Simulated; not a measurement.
Results of a calculation; reference values are marked as such.
All-electron atom: Db XIV in [Rn] 5f5.75 6d0.25 (fractional occupations, a model configuration). Code: a radial shooting solver on a logarithmic mesh with Libxc functionals. Model: scalar-relativistic Kohn-Sham, OLYP, spin-polarised, spherical densities, finite nucleus; open shells are filled with parallel spins first (spin-orbit coupling, left out, can overturn this in heavy ions); Fermi nuclear charge, rms radius 5.96 fm (estimated from 0.836 A^(1/3) + 0.57 fm).

Unscreened Slater integrals over Kohn-Sham orbitals (cm^-1). They are taken over the spin-up orbitals.

| integral | value |
|---|---|
| F0(6d,6d) | 145770 |
| F2(6d,6d) | 79576 |
| F4(6d,6d) | 55298 |
| F0(6d,6p) | 156580 |
| F2(6d,6p) | 82811 |
| G1(6d,6p) | 97246 |
| G3(6d,6p) | 62680 |
| F0(6d,5f) | 173970 |
| F2(6d,5f) | 64228 |
| F4(6d,5f) | 35121 |
| G1(6d,5f) | 21487 |
| G3(6d,5f) | 21062 |
| G5(6d,5f) | 17685 |
| F0(6d,6s) | 164000 |
| G2(6d,6s) | 55564 |
| F0(6p,6p) | 171820 |
| F2(6p,6p) | 94719 |
| F0(6p,5f) | 197610 |
| F2(6p,5f) | 84420 |
| G2(6p,5f) | 38640 |
| G4(6p,5f) | 32062 |
| F0(6p,6s) | 183090 |
| G1(6p,6s) | 113870 |
| F0(5f,5f) | 260070 |
| F2(5f,5f) | 134740 |
| F4(5f,5f) | 90771 |
| F6(5f,5f) | 67838 |
| F0(5f,6s) | 219670 |
| G3(5f,6s) | 55911 |
| F0(6s,6s) | 198610 |

Derived for the open shells (J is the average intra-shell exchange parameter used in DFT+U). 5f: F4/F2 = 0.674, F6/F2 = 0.503, J = (286 F2 + 195 F4 + 250 F6)/6435 = 11370 cm^-1. 6d: Racah B = F2/49 - 5 F4/441 = 997.0 cm^-1, C = 35 F4/441 = 4389 cm^-1, C/B = 4.40, F4/F2 = 0.695, J = (F2 + F4)/14 = 9634 cm^-1.

Cost: the calculation behind this took 0.26 s of wall time on one thread (processor not recorded).
